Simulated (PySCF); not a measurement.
ClHMgO, SMILES [OH][Mg][Cl]. Atoms are numbered in the order given.

```xyz
4

Mg     0.0236    -0.5357     0.0000
Cl    -0.0021     1.6536     0.0000
O     -0.0883    -2.3215     0.0000
H      0.4591    -3.1112     0.0000
```
Charge 0, spin multiplicity 1.

The structure is a stationary point at PBE-D3(BJ)/def2-TZVP. Other conformers were not sampled.

Computed with PBE0/def2-TZVPD run with PySCF.

Mulliken values depend strongly on the basis, most of all with diffuse functions as here. ESP charges are fitted to the potential on shells at 1.4 to 2.0 van der Waals radii. Atomic charges (e):

```tsv
atom	Mulliken	meta-Löwdin	IAO	ESP fit
Mg1	1.01	1.59	1.66	0.99
Cl2	-0.54	-0.77	-0.81	-0.47
O3	-0.69	-1.15	-1.22	-0.87
H4	0.23	0.34	0.36	0.35
```
